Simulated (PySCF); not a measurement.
Results of a calculation; reference values are marked as such.
## SiGe2H7O2

The system: SiGe2H7O2, a small molecule (built as: Ge site whose three back bonds go to OSiH3, OGeH3, H); neutral, doublet. The structure, one conformer, was relaxed in the gas phase by PBE0-D3(BJ)/def2-SVP. No frequency run checks that it is a minimum.

SMILES: [SiH3][O][GeH][O][GeH3]

```xyz
12

Ge    0.527   -1.606    0.920
O     1.164   -0.484   -0.314
Si    1.862    1.006   -0.521
O    -1.228   -1.386    0.891
Ge   -2.143    0.003    0.230
H     0.818   -3.048    0.390
H     0.822    2.011   -0.896
H     2.873    0.923   -1.615
H     2.535    1.460    0.736
H    -2.019    0.010   -1.304
H    -3.595   -0.224    0.676
H    -1.578    1.308    0.825
```
(Å; atoms numbered from 1)

EPR values by unrestricted B3LYP, IGLO-III on O Si, def2-TZVP-core on Ge, pcH-1 on H (-core: s and p functions uncontracted, three tight s functions added).

(1) Predict g and the largest hyperfine couplings. Where does the spin sit?

(2) How do the isotropic couplings move with BHandHLYP?

## Answers

(1) g = 1.9934, 2.0006, 2.0029. The spin sits on Ge1 (65 %, bonded to 2 O + 1 H) by Mulliken populations.
| atom | isotope | isotropic (MHz) | dipolar, principal values (MHz) |
| --- | --- | --- | --- |
| Ge1 | 73Ge | -331.0 | -48.6, 23.3, 25.4 |
| H6 | 1H | 338.3 | -3.4, -0.4, 3.8 |
| O4 | 17O | -36.5 | -37.7, 18.4, 19.3 |
| O2 | 17O | -18.9 | -32.8, 16.2, 16.6 |
| H10 | 1H | 5.9 | -1.1, -0.9, 2.0 |
| H8 | 1H | 1.9 | -1.1, -0.9, 2.0 |

(2) Ge1 -331.0 to -351.1 MHz, H6 338.3 to 332.4 MHz, O4 -36.5 to -41.2 MHz, O2 -18.9 to -24.1 MHz.

Hyperfine couplings lack scalar relativity, which matters from Cu on.

Of two timed runs behind this (inputs of 12 atoms), the shorter needed 6.9 min of wall time and the longer 7.4 min, on one thread of Arm Neoverse V2. The hosts were shared with other jobs.
